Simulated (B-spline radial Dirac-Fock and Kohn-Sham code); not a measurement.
# At⁸⁴⁺: scattering cross sections and density moments

System: the At⁸⁴⁺ ion in the configuration 1s1.

Input file task.json (cfg lists n, l and occupation; rrms is the nuclear radius in fm):

```json
{"items": [{
  "Z": 85,
  "q": 84,
  "cfg": [[1, 0, 1]],
  "A": 210,
  "rrms": 5.5391,
  "do": ["scatter"],
  "s": [0.0, 0.07, 0.09, 0.11, 0.14, 0.17, 0.22, 0.27, 0.34, 0.42, 0.52, 0.65, 0.81, 1.01, 1.25, 1.56, 1.94, 2.42, 3.01, 3.74, 4.66, 5.8, 7.22],
  "pz": [0, 0.1, 0.14, 0.2, 0.28, 0.4, 0.57, 0.81, 1.1, 1.6, 2.3, 3.3, 4.6, 6.5, 9.3, 13.0, 19.0, 26.0, 37.0, 53.0, 75.0],
  "hv_scatter": [1000, 2000, 8047.8, 17479.3, 20000, 50000, 200000, 1000000]
}]}
```

Command: `python xray_run.py task.json out`

Model: configuration-average Dirac-Fock orbitals. Program: a radial finite-basis atomic code.

* Sum of ⟨r⟩: 0.01513 bohr
* Sum of ⟨r²⟩: 0.0003178 bohr²
* Sum of ⟨1/r⟩: 108.07 per bohr
* Langevin diamagnetic susceptibility: -0.000252 × 10⁻⁶ cm³/mol
* Lamb shielding (α²/3)Σ⟨1/r⟩: 1918 ppm

Coherent scattering is the Thomson cross section weighted by f₀², without anomalous dispersion; incoherent scattering is Klein-Nishina weighted by S. The Lamb formula is the non-relativistic shielding expression. Electron correlation is left out. A dash stands where the photon energy is too low for the impulse approximation behind that column.

```tsv
hν (keV)	coherent (b)	incoherent (b)	incoherent per electron (b)
1	0.6652	–	–
2	0.6652	–	–
8.0478	0.6646	–	–
17.4793	0.6622	–	–
20	0.6612	–	–
50	0.6408	–	–
200	0.4093	–	–
1000	0.04288	0.1795	0.179
```

Values without a named source are computed, but for edge energies of neutral atoms, which are taken from tables.
